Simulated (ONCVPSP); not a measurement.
## einsteinium ONCV: all-electron and pseudo phase curves

ONCVPSP 4.0.1 input, shortened (lines: element, Z, core and valence counts, functional; n l f; lmax; l rc ep ncon nbas qcut; lloc lpopt rc5 dvloc0; l nproj debl; icmod fcfact rcfact), Wu-Cohen, fully relativistic:

```
  Es 99.00   12    6  -118130      upf
    1    0    2.00
    2    0    2.00
    2    1    6.00
    3    0    2.00
    3    1    6.00
    3    2   10.00
    4    0    2.00
    4    1    6.00
    4    2   10.00
    4    3   14.00
    5    0    2.00
    5    1    6.00
    5    2   10.00
    5    3   10.50
    6    0    2.00
    6    1    6.00
    6    2    0.50
    7    0    2.00
    3
    0    2.35    0.00    4    7    5.40
    1    2.70    0.00    4    7    5.30
    2    1.40    0.00    4    9   10.60
    3    1.55    0.00    4    9   12.90
    4    5    1.35    3.00
    0    2    1.00
    1    1    0.30
    2    2    3.80
    3    1    2.00
    0    0.00    0.00
```

Open shells are filled in proportion to 2j + 1.

The phase is arctan(r·R′/R) of the radial function R(r), unwrapped; energies in Ha, scanned from -6 to 5 Ha. A pole is an energy at which the radial function vanishes at the test radius. The pseudo phase is shifted by a multiple of π to meet the all-electron one at the reference energy, and phase errors are pseudo minus all-electron; the curves can meet again beyond the range given. Levels narrower than the energy grid can be missing from the lists of poles.

Problem. For each channel, where are the poles, and over which energies does the pseudopotential scatter like the atom?

Solution.

```csv
channel,radius (bohr),reference energy (Ha),"poles, all-electron","poles, pseudo",unbroken range about the reference energy with phases within 0.05 rad,phase error 1 Ha above the reference energy (rad)
s,2.38,-0.17,"-2.11, 2.62","-2.11, 1.22, 2.72",below 1.1,-0.010
p3/2,2.74,-0.85,"-0.68, 2.77","-0.68, 0.88, 3.45",below -0.1,-0.197
p1/2,2.74,-1.36,"-1.30, 2.07","-1.30, 1.22, 3.53",below -0.3,-0.038
d5/2,1.43,-0.04,-4.40,-4.40,the whole range,+0.001
d3/2,1.43,-0.06,-4.96,-4.96,the whole range,+0.001
f7/2,1.58,-0.21,0.49,0.51,below 2.1,+0.008
f5/2,1.58,-0.28,0.37,0.39,below 2.0,+0.009
```

Note: no bound ghost flagged; GHOST(+) flagged for s at 34.2 eV.

Phases in the d3/2 channel:

| E (Ha) | all-electron | pseudo |
| --- | --- | --- |
| -5.96 | 0.984 | 0.985 |
| -5.68 | 0.538 | 0.539 |
| -5.40 | -0.918 | -0.917 |
| -5.12 | -1.463 | -1.463 |
| -4.84 | -1.619 | -1.619 |
| -4.56 | -1.693 | -1.693 |
| -4.28 | -1.740 | -1.740 |
| -4.00 | -1.776 | -1.775 |
| -3.72 | -1.805 | -1.805 |
| -3.44 | -1.832 | -1.832 |
| -3.16 | -1.858 | -1.858 |
| -2.88 | -1.885 | -1.885 |
| -2.60 | -1.913 | -1.913 |
| -2.32 | -1.944 | -1.944 |
| -2.04 | -1.979 | -1.978 |
| -1.76 | -2.019 | -2.019 |
| -1.48 | -2.066 | -2.066 |
| -1.20 | -2.123 | -2.123 |
| -0.92 | -2.193 | -2.193 |
| -0.64 | -2.282 | -2.282 |
| -0.36 | -2.396 | -2.396 |
| -0.08 | -2.545 | -2.545 |
| 0.20 | -2.739 | -2.738 |
| 0.48 | -2.979 | -2.979 |
| 0.76 | -3.251 | -3.250 |
| 1.04 | -3.520 | -3.519 |
| 1.32 | -3.753 | -3.751 |
| 1.60 | -3.938 | -3.936 |
| 1.88 | -4.080 | -4.078 |
| 2.16 | -4.189 | -4.187 |
| 2.44 | -4.273 | -4.271 |
| 2.72 | -4.340 | -4.338 |
| 3.00 | -4.394 | -4.392 |
| 3.28 | -4.438 | -4.436 |
| 3.56 | -4.475 | -4.473 |
| 3.84 | -4.506 | -4.504 |
| 4.12 | -4.533 | -4.531 |
| 4.40 | -4.557 | -4.554 |
| 4.68 | -4.578 | -4.575 |
| 4.96 | -4.596 | -4.594 |

The ONCVPSP run behind this took 11 s of wall time on one thread (processor not recorded).
